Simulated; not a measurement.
Reactions of `[Cl][SnH2][GeH3]`.

Gas-phase electronic energies from the program, PBE0-D4/def2-TZVP geometries. CBS: MP2 limit from def2 TZ/QZ plus the TZ coupled-cluster correction, frozen cores. This one scheme is used for every species. Functionals use def2-TZVPP. No spin–orbit coupling; open shells (•) take unrestricted orbitals. def2 core potentials past Kr. For Br, Ga, Ge, I, Se, Sn outer-core shells are correlated without core-valence functions, which leaves a few kJ/mol of doubt a bond. Scalar relativity is left out up to krypton. One conformer a species, not always the lowest.

```tsv
reaction	CCSD(T)/CBS(def2) (eV)
`[Cl][SnH2][GeH3]` + HI → `[GeH3][I]` + `[Cl][SnH3]`	?
`[Cl][SnH2][GeH3]` + `S[Si](Cl)(Cl)Cl` → `[Cl][SnH2][Si](Cl)(Cl)Cl` + `[SH][GeH3]`	?
`[Cl][SnH2][GeH3]` + `F[C](F)F`• → `[Cl][SnH][GeH3]`• + `FC(F)F`	?
`[Cl][SnH2][GeH3]` + `NB(O)F` → `OB(F)[NH][GeH3]` + `[Cl][SnH3]`	0.40
`[Cl][SnH2][GeH3]` + `[SiH3]`• → `[Cl][SnH][GeH3]`• + SiH₄	-0.83
`[Cl][SnH2][GeH3]` + `O=C[SeH]` → `[Cl][SnH2][SeH]` + `O=[CH][GeH3]`	-0.10
`[Cl][SnH2][GeH3]` + `[CH2]1[CH2][GaH]1` → `[Cl][SnH3]` + `[GeH3][CH]1[CH2][GaH]1`	0.05
`[Cl][SnH2][GeH3]` + `Br[SiH]1CO1` → `[GeH3][SiH]1CO1` + `[Cl][SnH2][Br]`	0.27
`[Cl][SnH2][GeH3]` + `O[SiH2]F` → `F[SiH2][O][GeH3]` + `[Cl][SnH3]`	0.17
`[Cl][SnH2][GeH3]` + `F[Si](F)(Cl)I` → `[Cl][SnH2][I]` + `F[Si](F)(Cl)[GeH3]`	-0.02
```

(1) Fill in the missing values. (Best estimate.)

Largest T1 diagnostic: 0.016, for `[GeH3][CH]1[CH2][GaH]1`.

Results:

(1) The program gave: `[Cl][SnH2][GeH3]` + HI → `[GeH3][I]` + `[Cl][SnH3]`: -0.31 eV; `[Cl][SnH2][GeH3]` + `S[Si](Cl)(Cl)Cl` → `[Cl][SnH2][Si](Cl)(Cl)Cl` + `[SH][GeH3]`: +0.43 eV; `[Cl][SnH2][GeH3]` + `F[C](F)F`• → `[Cl][SnH][GeH3]`• + `FC(F)F`: -1.58 eV.

Wall-clock times of runs on species here (2 to 11 atoms): PBE0-D4/def2-TZVPP single point (27 runs), 0.35 to 7 s each on 2 to 4 threads, plus one NVIDIA H100 GPU for one of the runs; PBE0-D4/def2-TZVP vibrational analysis (24 runs), 3.6 s to 3.8 min each on 2 to 4 threads. They ran on various AMD EPYC, Arm Neoverse and Intel Xeon processors (where recorded). Some hosts and some GPUs were shared, and the program was a development build.
